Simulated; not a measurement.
C3H8BClFN (`CC(C)NB(F)Cl`) at its PBE0-D4/def2-TZVP geometry, where that method's forces vanish. The species carries charge 0 and has multiplicity 1.

```xyz
15

C     1.3091    0.5923    0.8264
C     0.1778   -0.2425    0.2480
C     0.6959   -1.3320   -0.6774
N    -0.7797    0.6037   -0.4422
B    -2.1269    0.7924   -0.1780
F    -2.8439    1.6203   -0.9368
Cl   -2.9633   -0.0286    1.1461
H     1.8637    1.0984    0.0298
H     0.9221    1.3521    1.5076
H     2.0144   -0.0369    1.3738
H    -0.3662   -0.7124    1.0708
H     1.2267   -0.8963   -1.5298
H    -0.1266   -1.9376   -1.0621
H     1.3930   -1.9884   -0.1518
H    -0.3962    1.1156   -1.2244
```

(1) What forces (eV/Å) does ωB97M-V/def2-TZVPP give on these atoms? (An estimate is asked.)

Answers

(1) Computed: 
```
C1   0.139  0.090  0.075
C2  -0.023 -0.167  0.220
C3   0.066 -0.134 -0.100
N4  -0.028  0.140 -0.168
B5   0.093 -0.061  0.042
F6  -0.126  0.135 -0.122
Cl7 -0.075 -0.059  0.102
H8  -0.044 -0.033  0.039
H9   0.024 -0.052 -0.049
H10 -0.049  0.042 -0.038
H11  0.059  0.032 -0.065
H12 -0.037 -0.014  0.054
H13  0.055  0.044  0.026
H14 -0.048  0.047 -0.035
H15 -0.007 -0.009  0.017
```

Wall-clock times of runs on this molecule (15 atoms): PBE0-D4/def2-TZVPP single point, 2.3 s; wB97M-V/def2-TZVPP single point, 3.5 s; PBE0-D4/def2-TZVP relaxation, 20 s. They ran on one NVIDIA H100 GPU, with 2 threads of AMD EPYC 7R13. The hosts and some GPUs were shared, and the program was a development build.
